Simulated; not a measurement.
Results of a calculation; reference values are marked as such.
Species: Rg. Configuration: [Hg] 5f14 6p5 6d10 7s1 7p1 (a chosen configuration; the ground configuration is not known). Level of theory: scalar-relativistic Kohn-Sham, PBE, spin-polarised, spherical densities, finite nucleus; open shells are filled with parallel spins first (spin-orbit coupling, left out, can overturn this in heavy ions); Fermi nuclear charge, rms radius 6.05 fm (estimated from 0.836 A^(1/3) + 0.57 fm) (a radial shooting solver on a logarithmic mesh with Libxc functionals).

Unscreened Slater integrals over Kohn-Sham orbitals (hartree). They are taken over the spin-up orbitals.

F0(7p,7p): 0.21769
F2(7p,7p): 0.11326
F0(7p,6d): 0.27539
F2(7p,6d): 0.084433
G1(7p,6d): 0.042727
G3(7p,6d): 0.031736
F0(7p,7s): 0.26280
G1(7p,7s): 0.11688
F0(7p,6p): 0.28391
F2(7p,6p): 0.053432
G0(7p,6p): 0.0073461
G2(7p,6p): 0.010135
F0(6d,6d): 0.51653
F2(6d,6d): 0.27152
F4(6d,6d): 0.18082
F0(6d,7s): 0.41799
G2(6d,7s): 0.14660
F0(6d,6p): 0.60029
F2(6d,6p): 0.29010
G1(6d,6p): 0.32248
G3(6d,6p): 0.20293
F0(7s,7s): 0.36933
F0(7s,6p): 0.45176
G1(7s,6p): 0.049837
F0(6p,6p): 0.75629
F2(6p,6p): 0.41454

Derived for the open shells (J is the average intra-shell exchange parameter used in DFT+U). 6p: J = F2/5 = 0.08291 hartree. 7p: J = F2/5 = 0.02265 hartree.

Run time: the run behind this took 0.39 s of wall time on one thread of Arm Neoverse V2. The host was shared with other jobs.
